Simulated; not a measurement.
CClF$_{3}$, triplet, at the geometry of the source list (a higher spin typed on purpose: for a closed-shell molecule this is an excited state). Base run: SVWN5/def2-SVP.

Input for the program:
Input:
```yaml
crystal:
  periodic: [false, false, false]
  atoms:
    - {symbol: F, position_ang: [-0.57610000, -0.63500000, -1.04370000]}
    - {symbol: C, position_ang: [-0.07440000, -0.00180000, 0.00350000]}
    - {symbol: F, position_ang: [-0.57130000, 1.22370000, 0.02310000]}
    - {symbol: F, position_ang: [-0.47540000, -0.62840000, 1.09700000]}
    - {symbol: Cl, position_ang: [1.69720000, 0.04150000, -0.08000000]}
basis:
  gaussian:
    orbitals: def2-SVP
hamiltonian:
  xc: {name: SVWN5}
magnetization: {spin_polarized: true, initial_magnetization: 2}
```

Variants of this job, named by their change:

```csv
change,ΔE vs base (eV),<S^2>
base,0.00,2.001
charge = 1; multiplicity = 4; reference = restricted open-shell,12.53,3.750
charge = 0; multiplicity = 7,24.81,12.003
charge = 1; multiplicity = 4,12.51,3.752
charge = 0; multiplicity = 5,12.15,6.002
charge = -1; multiplicity = 2; reference = restricted open-shell,-4.14,0.750
charge = 0; multiplicity = 5; reference = restricted open-shell,12.18,6.000
charge = 0; multiplicity = 1,-7.91,0.000
charge = 1; multiplicity = 2,4.80,0.751
charge = -1; multiplicity = 2,-4.16,0.751
charge = 2; multiplicity = 3; reference = restricted open-shell,25.55,2.000
charge = 2; multiplicity = 3,25.53,2.002
reference = restricted open-shell,0.02,2.000
```

All states are at the same geometry, so the differences are vertical. Another spin state of an ion may lie lower. Anions depend strongly on diffuse functions, and one that lies above the neutral species isn't bound at this level. A row whose <S^2> is well above S(S+1) is a mixture of spin states.
